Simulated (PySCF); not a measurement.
C2H7ClSSi. Atoms are numbered in the order given.

```xyz
12

C     -1.3880    -0.1689    -1.5515
Si    -0.3518    -0.0372     0.0000
C     -1.3880    -0.1689     1.5515
S      0.8540     1.7583     0.0000
Cl     1.0446    -1.5884     0.0000
H     -2.1138     0.6595    -1.6017
H     -0.7501    -0.1244    -2.4468
H     -1.9465    -1.1190    -1.5633
H     -0.7501    -0.1244     2.4468
H     -1.9465    -1.1190     1.5633
H     -2.1138     0.6595     1.6017
H     -0.2205     2.5843     0.0000
```
Charge 0, spin multiplicity 1.

The structure is a stationary point at B3LYP-D3(BJ)/def2-SVP. One conformer was computed; it need not be the lowest.

The numbers are results of HF/def2-TZVP in PySCF, not measurements.

ESP charges are fitted to the potential on shells at 1.4 to 2.0 van der Waals radii. Atomic charges (e):

```json
[
 {"atom": "C1", "meta-Löwdin": "-0.58", "ESP fit": "___", "IAO": "-0.71", "Löwdin": "-0.43"},
 {"atom": "Si2", "meta-Löwdin": "1.07", "ESP fit": "0.78", "IAO": "1.20", "Löwdin": "-0.23"},
 {"atom": "C3", "meta-Löwdin": "-0.58", "ESP fit": "___", "IAO": "-0.71", "Löwdin": "-0.43"},
 {"atom": "S4", "meta-Löwdin": "-0.32", "ESP fit": "-0.38", "IAO": "-0.32", "Löwdin": "0.13"},
 {"atom": "Cl5", "meta-Löwdin": "-0.36", "ESP fit": "___", "IAO": "-0.38", "Löwdin": "0.18"},
 {"atom": "H6", "meta-Löwdin": "0.11", "ESP fit": "___", "IAO": "0.14", "Löwdin": "0.12"},
 {"atom": "H7", "meta-Löwdin": "0.12", "ESP fit": "___", "IAO": "0.15", "Löwdin": "0.13"},
 {"atom": "H8", "meta-Löwdin": "0.11", "ESP fit": "___", "IAO": "0.14", "Löwdin": "0.13"},
 {"atom": "H9", "meta-Löwdin": "0.12", "ESP fit": "___", "IAO": "0.15", "Löwdin": "0.13"},
 {"atom": "H10", "meta-Löwdin": "0.11", "ESP fit": "___", "IAO": "0.14", "Löwdin": "0.13"},
 {"atom": "H11", "meta-Löwdin": "0.11", "ESP fit": "___", "IAO": "0.14", "Löwdin": "0.12"},
 {"atom": "H12", "meta-Löwdin": "0.08", "ESP fit": "0.20", "IAO": "0.07", "Löwdin": "0.04"}
]
```

Question: Some entries are withheld; supply them. (The exact figures need the calculation; the answer reports its results.)

Answer: 
- C1, ESP fit: -0.89
- C3, ESP fit: -0.89
- Cl5, ESP fit: -0.20
- H6, ESP fit: 0.24
- H7, ESP fit: 0.21
- H8, ESP fit: 0.25
- H9, ESP fit: 0.21
- H10, ESP fit: 0.25
- H11, ESP fit: 0.24

Question: Give the Mayer and Wiberg (Löwdin basis) orders of the bonds. (The exact figures need the calculation; the answer reports its results.)

Answer: 
```
bond     Mayer  Wiberg
-------  -----  ------
C1–Si2    0.99    1.19
Si2–C3    0.99    1.19
Si2–S4    1.11    1.52
Si2–Cl5   1.03    1.69
C1–H6     0.95    0.90
C1–H7     0.96    0.90
C1–H8     0.95    0.90
C3–H9     0.96    0.90
C3–H10    0.95    0.90
C3–H11    0.95    0.90
S4–H12    0.94    1.01
```
